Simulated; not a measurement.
Reactions of CH$_{3}$FOSn (`C[O][Sn][F]`).

Calculated with an electronic-structure code (gas phase, PBE0-D4/def2-TZVP geometries, no zero-point term in ΔE). CCSD(T)/CBS adds triple-zeta CCSD(T) − MP2 to the extrapolated MP2 energy (def2 sets, frozen cores). This one scheme is used for every species. def2 core potentials past Kr. For Ge, Se, Sn outer-core shells are correlated without core-valence functions, which leaves a few kJ/mol of doubt a bond. Scalar relativity is left out up to krypton. Each species was taken in one conformer, which may not be the lowest.

```csv
reaction,CCSD/CBS(def2) (kcal/mol),CCSD(T)/CBS(def2) (kcal/mol)
`C[O][Sn][F]` + `CO[SiH2][SiH3]` → `C[O][Sn][O]C` + `F[SiH2][SiH3]`,3.4,3.2
`C[O][Sn][F]` + `C[S][SnH]([F])[Cl]` → `C[S][Sn][F]` + `C[O][SnH]([F])[Cl]`,4.6,4.4
`C[O][Sn][F]` + `CCC` → `C[CH](C)[Sn][F]` + CH₃OH,29.4,29.4
`C[O][Sn][F]` + `N[SiH2][SiH2]F` → `C[O][Sn][NH2]` + `F[SiH2][SiH2]F`,-0.8,-0.8
`C[O][Sn][F]` + `[NH2][AlH][SeH]` → `[NH2][Sn][F]` + `C[O][AlH][SeH]`,-2.2,-1.9
`C[O][Sn][F]` + `[CH3][GeH2][Cl]` → `[CH3][Sn][F]` + `C[O][GeH2][Cl]`,19.2,19.7
`C[O][Sn][F]` + `CC(C)CF` → `C[CH](C)[Sn][F]` + `COCF`,32.3,32.3
`C[O][Sn][F]` + `CCCO` → `CC(C)CO` + `[OH][Sn][F]`,-12.7,-13.0
`C[O][Sn][F]` + `[OH][Al]([F])[SiH3]` → `C[O][Sn][OH]` + `[F][Al]([F])[SiH3]`,-0.1,-0.3
`C[O][Sn][F]` + `OC(F)F` → `COC(F)F` + `[OH][Sn][F]`,1.2,1.3
```

Largest T1 diagnostic: 0.018, for `[OH][Sn][F]`.

Wall-clock times of runs on species here: PBE0-D4/def2-TZVP vibrational analysis (26 runs), 15 s to 3.4 min each. They ran on 2 to 4 threads of various AMD EPYC and Arm Neoverse processors (where recorded), plus one NVIDIA H100 GPU for one of the runs. Some shared hosts and GPUs; development build.
